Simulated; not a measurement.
`OCS[SiH3]` + `BN` → `BNCO` + `[SiH3]S`  (substitution at a C–S bond)

Calculated with an electronic-structure code (gas phase, PBE0-D4/def2-TZVP geometries, no zero-point term in ΔE). CCSD(T)/CBS is the MP2 limit (def2-TZVPP, def2-QZVPP) plus CCSD(T) − MP2 in def2-TZVPP, frozen cores. This one scheme is used for every species. Functionals use def2-TZVPP. Each species was taken in one conformer, which may not be the lowest.

```
    level  ΔE (kJ/mol)
r2SCAN-D4         -1.8
  ωB97M-V         -5.7
      PBE         -1.8
   r2SCAN         -2.4
```

Task: What does CCSD(T)/CBS give? (Best estimate.)

Result: Computed: -5.3 kJ/mol. The listed levels differ from it by 3.5, -0.4, 3.5, 2.9 kJ/mol.

Task: What do rigid-rotor, harmonic-oscillator terms from PBE0-D4/def2-TZVP frequencies (298.15 K, 1 bar) make of the CCSD(T)/CBS value? (Best estimate.)

Result: the program gave: ΔZPE = -2.3 kJ/mol, ΔH = -9.2 kJ/mol, ΔS = -4 J/(mol·K), ΔG = -8.1 kJ/mol.

Largest T1 diagnostic among the species: 0.012.

At CCSD(T), def2-SVP lies −17.5 kJ/mol from the extrapolated value and def2-TZVPP −4.5 kJ/mol. Leaving LDA and LC-ωPBE aside and taking each functional with its dispersion term where it has one, the values, not all of them listed here, spread over 11.7 kJ/mol, from CAM-B3LYP-D4 to revPBE-D4. LDA lies −4.5 kJ/mol from PBE without D4. From PBE to PBE0 (25 % exact exchange), in def2-TZVPP and without D4, ΔE moves by −4.0 kJ/mol.

CCSD(T)/CBS has its own doubt, a few kJ/mol and more with outer-core shells, so smaller differences from it don't rank the levels.

Wall-clock times of runs on species here (6 to 10 atoms): revPBE-D4/def2-TZVPP single point (4 runs), 0.55 to 3 s each; B3LYP-D4/def2-TZVPP single point (4 runs), 0.8 to 6.5 s each; wB97M-V/def2-TZVPP single point (4 runs), 2.2 to 17 s each; PBE0-D4/def2-TZVP vibrational analysis (4 runs), 9 s to 3 min each. They ran on 2 threads of Arm Neoverse V1 (where recorded). Some hosts were shared, so the times are rough. The program was a development build.
